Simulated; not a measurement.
Species: C$_{6}$H$_{18}$InN$_{3}$, SMILES `C[N](C)[In]([N](C)C)[N](C)C` (charge 0, multiplicity 1).

**Question.** Give a relaxed geometry from CAM-B3LYP-D3(BJ)/def2-SVP.

**Answer.** This is not unique; one that fits is the end point of this relaxation, one of several conformers (outside a Z-matrix the atoms follow the SMILES, hydrogens last).
Bonded distances (Å): C1–N2 1.439, C1–H11 1.110, C1–H12 1.100, C1–H13 1.110, N2–C3 1.439, N2–In4 2.027, C3–H14 1.100, C3–H15 1.110, C3–H16 1.110, In4–N5 2.027, In4–N8 2.027, N5–C6 1.439, N5–C7 1.439, C6–H17 1.110, C6–H18 1.110, C6–H19 1.100, C7–H20 1.100, C7–H21 1.110, C7–H22 1.110, N8–C9 1.439, N8–C10 1.439, C9–H23 1.110, C9–H24 1.110, C9–H25 1.100, C10–H26 1.110, C10–H27 1.110, C10–H28 1.100. Angles (°): N2–C1–H11 112.3, N2–C1–H12 111.4, N2–C1–H13 112.0, H11–C1–H12 107.3, H11–C1–H13 106.4, H12–C1–H13 107.0, C1–N2–C3 113.4, C1–N2–In4 123.3, C3–N2–In4 123.3, N2–C3–H14 111.5, N2–C3–H15 112.3, N2–C3–H16 112.0, H14–C3–H15 107.3, H14–C3–H16 107.0, H15–C3–H16 106.4, N2–In4–N5 120.0, N2–In4–N8 120.0, N5–In4–N8 120.0, In4–N5–C6 123.3, In4–N5–C7 123.3, C6–N5–C7 113.4, N5–C6–H17 112.3, N5–C6–H18 112.0, N5–C6–H19 111.4, H17–C6–H18 106.4, H17–C6–H19 107.3, H18–C6–H19 107.0, N5–C7–H20 111.4, N5–C7–H21 112.0, N5–C7–H22 112.3, H20–C7–H21 107.0, H20–C7–H22 107.3, H21–C7–H22 106.4, In4–N8–C9 123.3, In4–N8–C10 123.3, C9–N8–C10 113.4, N8–C9–H23 112.3, N8–C9–H24 112.0, N8–C9–H25 111.4, H23–C9–H24 106.4, H23–C9–H25 107.3, H24–C9–H25 107.0, N8–C10–H26 112.3, N8–C10–H27 112.0, N8–C10–H28 111.4, H26–C10–H27 106.4, H26–C10–H28 107.3, H27–C10–H28 107.0.
